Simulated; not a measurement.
Coupled-cluster diagnostics for Ti₃C₃.

Geometry of the singlet (PBE0-D4/def2-SVP):

```xyz
6

Ti   -0.2808   -0.2629   -1.0945
Ti    0.6389    0.5771    1.5490
Ti   -1.6579    0.7662    1.1396
C     1.5310   -0.3339    0.0407
C    -1.9339    0.1017   -0.5122
C     1.7027   -0.8482   -1.1226
```

Correlated methods freeze 18 core orbitals; core or outer-core shells of Ti are correlated, in sets that lack core-valence functions. No other spin state of charge 0 was run. The geometry of the singlet was relaxed on an unsound state (restricted singlet, unstable towards broken spin symmetry at other levels and untested here). Another isomer (quintet) lies 2.57 eV lower at PBE0-D4/def2-TZVP; other spin states weren't run for this one.

(1) Estimate the CCSD(T) correlation energy, the shares of MP2 and (T), T1 and the reference's ⟨S²⟩ for: charge 0, singlet, own geometry in def2-SVP; and the rough time on 4 threads of Arm Neoverse V1 on a shared host.

Answers

(1) 
```
                          state     basis  correlation (eV)  MP2 share (%)  (T) share (%)     T1  ⟨S²⟩ (pure)  wall time                                    remarks
charge 0, singlet, own geometry  def2-SVP           -38.553           88.4            9.4  0.093  0.00 (0.00)    2.9 min  large T1 (0.093), restricted SCF unstable
```
Customary marks for T1 are 0.02 (closed shells), 0.045 (open shells) and about 0.05 (3d metals). T1 exceeds 0.02 in 1 of 1 rows and 0.045 in 1; the higher it lies, the less the single-reference result can be trusted.
